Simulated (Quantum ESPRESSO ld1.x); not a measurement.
Values are calculated unless marked as measured or tabulated.
All-electron atom: Po64+ in [Ar] 4s2 (not the ground configuration).

Code: ld1.x of Quantum ESPRESSO 7.5. Model: scalar-relativistic Kohn-Sham, relativistic LDA (MacDonald-Vosko exchange, VWN5 correlation), spin-unpolarised, spherical densities, point nucleus.

Energy parts (eV):
part                      energy
total                  -476688.3
kinetic                 556419.9
electron-nucleus      -1079798.1
Hartree                  51041.8
exchange-correlation     -4351.9

Orbitals (lengths in bohr, moments of r in powers of bohr):
1s: occ. 2; eigenvalue (eV) -97713.8; <r> 0.01560; <r^4> 3.181e-07; <1/r> 104.8; <r^2> 0.0003382
2s: occ. 2; eigenvalue (eV) -21721.8; <r> 0.06515; <r^4> 0.00004364; <1/r> 24.84; <r^2> 0.005030
2p: occ. 6; eigenvalue (eV) -19305.0; <r> 0.05930; <r^4> 0.00003621; <1/r> 21.62; <r^2> 0.004292
3s: occ. 2; eigenvalue (eV) -8419.27; <r> 0.1595; <r^4> 0.001241; <1/r> 9.836; <r^2> 0.02904
3p: occ. 6; eigenvalue (eV) -7717.87; <r> 0.1590; <r^4> 0.001302; <1/r> 8.915; <r^2> 0.02925
4s: occ. 2; eigenvalue (eV) -4371.85; <r> 0.3023; <r^4> 0.01457; <1/r> 5.092; <r^2> 0.1029

The highest occupied level is 4s at -4371.8 eV. The density falls to 0.001 e/bohr^3 at r = 0.73 bohr.

Run time: the run behind this took 1.6 s of wall time on one thread (processor not recorded).
